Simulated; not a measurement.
C₅H₁₁Al, closed shell: at the start structure of a reaction step.

in.yaml

```yaml
crystal:
  periodic: [false, false, false]
  atoms:
    - {symbol: Al, position_ang: [-0.094456, 0.054819, 0.364913]}
    - {symbol: C, position_ang: [0.098744, 2.017885, 0.283279]}
    - {symbol: C, position_ang: [-1.912250, -0.699326, 0.318964]}
    - {symbol: C, position_ang: [1.350817, -0.983577, 1.206410]}
    - {symbol: C, position_ang: [0.441210, -0.969560, -1.933563]}
    - {symbol: C, position_ang: [0.605155, 0.198935, -2.160880]}
    - {symbol: H, position_ang: [-0.590465, 2.494129, -0.421253]}
    - {symbol: H, position_ang: [1.115070, 2.345581, 0.042700]}
    - {symbol: H, position_ang: [-0.133672, 2.434371, 1.271020]}
    - {symbol: H, position_ang: [-2.419731, -0.509286, 1.272430]}
    - {symbol: H, position_ang: [-1.928391, -1.783766, 0.170191]}
    - {symbol: H, position_ang: [-2.531705, -0.247650, -0.462028]}
    - {symbol: H, position_ang: [2.342393, -0.672131, 0.863682]}
    - {symbol: H, position_ang: [1.332766, -0.836331, 2.293030]}
    - {symbol: H, position_ang: [1.264746, -2.061900, 1.038438]}
    - {symbol: H, position_ang: [0.305751, -2.014867, -1.771392]}
    - {symbol: H, position_ang: [0.754017, 1.232372, -2.376139]}
basis:
  gaussian: {orbitals: def2-TZVPP}
correlation: {method: ccsd_t}
```

Run by:

```bash
dft run in.yaml --threads 4 --pin off --events-out ev --progress --plain --max-ram 46080MiB --backend cuda --devices 0, --max-vram 37GiB
```

Output of the program:

```
Functional definition: HF
  name "HF"
  cite "Fock, Z. Phys. 61, 126 (1930) doi:10.1007/BF01340294"
  parent pbe
  exchange = exact_x
  correlation = 0
2015 factors; integrals over basis functions are off by at most 1.1e-3 eV
mean field evaluation 1: about -11903.8683 eV, gradient 4.8e1 eV
mean field evaluation 2: about -11904.1067 eV, gradient 4.8e1 eV
mean field evaluation 4: about -11909.9147 eV, gradient 3.7e0 eV
mean field evaluation 8: about -11909.9791 eV, gradient 1.8e-1 eV
mean field evaluation 16: about -11908.8204 eV, gradient 1.8e1 eV
mean field -11909.97925718 eV, -437.6836648277 hartree, gradient 1.2e-6 eV, S^2 0.000000; 0 other end points of the search recorded, 0 dependent functions left out
10 core orbitals not correlated: weight in the atoms' cores, before any rotation towards them, 1.000 or more for the frozen orbitals, at most 0.000 for the correlated occupied ones
reference -11909.97925718 eV, -437.6836648277 hartree; 17, 17 occupied and 324, 324 virtual orbitals, 2015 factors
second order -25.66611923 eV of doubles, -0.00000000 eV of singles
cycle   1  -26.53888882 eV  change   -8.7e-1 eV  update   1.0e-1
cycle   2  -27.19894445 eV  change   -6.6e-1 eV  update   3.1e-2
cycle   3  -27.31642195 eV  change   -1.2e-1 eV  update   1.4e-2
cycle   4  -27.31706359 eV  change   -6.4e-4 eV  update   3.8e-3
cycle   5  -27.31863499 eV  change   -1.6e-3 eV  update   1.5e-3
cycle   6  -27.31895277 eV  change   -3.2e-4 eV  update   4.4e-4
cycle   7  -27.31900027 eV  change   -4.7e-5 eV  update   1.5e-4
cycle   8  -27.31907406 eV  change   -7.4e-5 eV  update   4.5e-5
cycle   9  -27.31907629 eV  change   -2.2e-6 eV  update   1.6e-5
perturbative correction -1.16260420 eV, -0.0427249165 hartree
Total energy: -11938.46093768 eV, -438.7303472804 hartree
```

The lines “mean field evaluation” count trial sets of orbitals through the whole run, from several starts and some on an approximate energy, so they need not fall steadily or lie above the final value.

The run took 6 s on 4 CPU threads of an AMD EPYC 7R13 and a share of one NVIDIA H100 (shared host), with 0.9 GiB of host memory at its peak.
